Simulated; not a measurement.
Species: Hs3+. Configuration: [Rn] 5f14 6d4 7s1 (the NIST ground configuration). Method: Dirac Kohn-Sham, LDA (Slater exchange, Perdew-Wang correlation), spin-unpolarised, spherical densities, finite nucleus; open shells fill j = l - 1/2 first; Fermi nuclear charge, rms radius 5.97 fm (estimated from 0.836 A^(1/3) + 0.57 fm); computed with a radial shooting solver on a logarithmic mesh with Libxc functionals.

X-ray form factor f0, the Fourier transform of the density (f0(0) = 105):

sin(theta)/lambda (1/angstrom)  f0 (electrons)
0.05                                   104.013
0.1                                    101.258
0.15                                    97.248
0.2                                     92.564
0.25                                    87.669
0.3                                     82.852
0.4                                     73.964
0.5                                     66.308
0.6                                     59.858
0.8                                     49.922
1                                       42.801
1.25                                    36.310
1.5                                     31.303
2                                       23.472

Run time: the run behind this took 0.3 s on one thread (processor not recorded).
